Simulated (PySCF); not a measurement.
**Two-photon absorption: SMILES O(C)C1=CC=C(CN)C=C1, C₈H₁₁NO**

Molfile (atoms numbered from 1):
```
C8H11NO
     RDKit          3D

 21 21  0  0  0  0  0  0  0  0999 V2000
    3.6519    0.1970    0.7572 C   0  0  0  0  0  0  0  0  0  0  0  0
    2.9287   -0.0742   -0.4082 O   0  0  0  0  0  0  0  0  0  0  0  0
    1.5790   -0.0236   -0.3617 C   0  0  0  0  0  0  0  0  0  0  0  0
    0.9071   -0.3089   -1.5579 C   0  0  0  0  0  0  0  0  0  0  0  0
   -0.4791   -0.2861   -1.6023 C   0  0  0  0  0  0  0  0  0  0  0  0
   -1.2397    0.0268   -0.4679 C   0  0  0  0  0  0  0  0  0  0  0  0
   -2.7457    0.1007   -0.5374 C   0  0  0  0  0  0  0  0  0  0  0  0
   -3.3649   -0.1758    0.7414 N   0  0  0  0  0  0  0  0  0  0  0  0
   -0.5596    0.3045    0.7172 C   0  0  0  0  0  0  0  0  0  0  0  0
    0.8345    0.2809    0.7822 C   0  0  0  0  0  0  0  0  0  0  0  0
    3.4663    1.2204    1.1298 H   0  0  0  0  0  0  0  0  0  0  0  0
    4.7148    0.1025    0.4995 H   0  0  0  0  0  0  0  0  0  0  0  0
    3.4171   -0.5191    1.5651 H   0  0  0  0  0  0  0  0  0  0  0  0
    1.5024   -0.5546   -2.4395 H   0  0  0  0  0  0  0  0  0  0  0  0
   -0.9864   -0.5214   -2.5430 H   0  0  0  0  0  0  0  0  0  0  0  0
   -3.0351    1.1262   -0.8325 H   0  0  0  0  0  0  0  0  0  0  0  0
   -3.0852   -0.5527   -1.3694 H   0  0  0  0  0  0  0  0  0  0  0  0
   -4.3682   -0.0177    0.6997 H   0  0  0  0  0  0  0  0  0  0  0  0
   -3.2241   -1.1504    1.0009 H   0  0  0  0  0  0  0  0  0  0  0  0
   -1.1482    0.5348    1.6081 H   0  0  0  0  0  0  0  0  0  0  0  0
    1.3271    0.5008    1.7299 H   0  0  0  0  0  0  0  0  0  0  0  0
  1  2  1  0
  2  3  1  0
  3  4  1  0
  4  5  2  0
  5  6  1  0
  6  7  1  0
  7  8  1  0
  6  9  2  0
  9 10  1  0
 10  3  2  0
  1 11  1  0
  1 12  1  0
  1 13  1  0
  4 14  1  0
  5 15  1  0
  7 16  1  0
  7 17  1  0
  8 18  1  0
  8 19  1  0
  9 20  1  0
 10 21  1  0
M  END
```

Method: TDDFT CAM-B3LYP/aug-cc-pVDZ excited states, vertical, gas phase (PySCF 2.14.0). Geometry: PBE0-D3(BJ)/def2-SVP.

Task: Give the one- and two-photon strengths of the lowest singlets.

Result: δ for parallel linear polarisation; σ at the peak of a Lorentzian of half width 0.1 eV, single beam; Ω is circular over linear.
```
state  E (eV)      f  photon λ (nm)  δ (au)  σ (GM)     Ω                                main
   S1    4.99  0.032            497    0.72    0.01  0.91  HOMO→LUMO+4 0.60, HOMO→LUMO+3 0.21
   S2    5.43  0.032            457     174    1.88  0.80                      HOMO→LUMO 0.72
   S3    5.64  0.084            439     152    1.77  0.83  HOMO→LUMO+1 0.45, HOMO→LUMO+8 0.11
   S4    5.71  0.035            434    17.8    0.21  1.38  HOMO−2→LUMO 0.24, HOMO→LUMO+3 0.14
   S5    5.91  0.006            420    53.5    0.68  1.49  HOMO→LUMO+2 0.52, HOMO→LUMO+1 0.22
   S6    6.07  0.004            409      67    0.91  0.60  HOMO→LUMO+2 0.31, HOMO−2→LUMO 0.17
```

Among these, the strongest one-photon state is S3, the strongest two-photon state S2, with a dipole change of 4.0 D (relaxed, norm of the difference vector).

Cost: the PySCF run behind this (21 atoms in its input) needed 2.6 min (wall time) on one thread of Arm Neoverse V1. The host was shared with other jobs.
